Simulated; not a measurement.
All-electron atom: Ra60+ in [Ar] 3d10 (the NIST ground configuration).

Method: scalar-relativistic Kohn-Sham, BLYP, spin-polarised, spherical densities, finite nucleus; Fermi nuclear charge, rms radius 5.7211 fm; computed with a radial shooting solver on a logarithmic mesh with Libxc functionals.

Energy parts (Ry):
part                        energy
total                  -43806.1192
kinetic                 51380.3101
electron-nucleus      -101430.4711
Hartree                  6839.3520
exchange-correlation     -595.3101

Orbitals (lengths in bohr, moments of r in powers of bohr; r(max) is where P^2 peaks):
| orbital | occ. | eigenvalue (Ry) | r(max) | <r> |
|---|---|---|---|---|
| 1s | 2 | -7924.981 | 0.008784 | 0.01456 |
| 2s | 2 | -1672.170 | 0.05159 | 0.06106 |
| 2p | 6 | -1452.035 | 0.04355 | 0.05621 |
| 3s | 2 | -599.6345 | 0.1443 | 0.1547 |
| 3p | 6 | -537.0117 | 0.1454 | 0.1567 |
| 3d | 10 | -481.7785 | 0.1179 | 0.1413 |

The highest occupied level is 3d at -6554.9 eV. Summed over all electrons, <r^2> = 0.4899 bohr^2, which gives a Langevin (diamagnetic) susceptibility term of -0.388 x 10^-6 cm^3/mol. The electron density at the nucleus is 4.813e+06 e/bohr^3 (large components only). The density falls to 0.001 e/bohr^3 at r = 0.54 bohr. For comparison, the ionisation energy in NIST's Atomic Spectra Database is 6565 eV (theoretical). In exact Kohn-Sham theory the highest level is minus the ionisation energy, but local and semilocal functionals leave it too shallow, through self-interaction and a potential that decays too fast; potentials with the right tail come closer.

Beside tabulated values, note that scalar-relativistic runs lack spin-orbit coupling.

The calculation behind this took 0.15 s of wall time on one thread (processor not recorded).
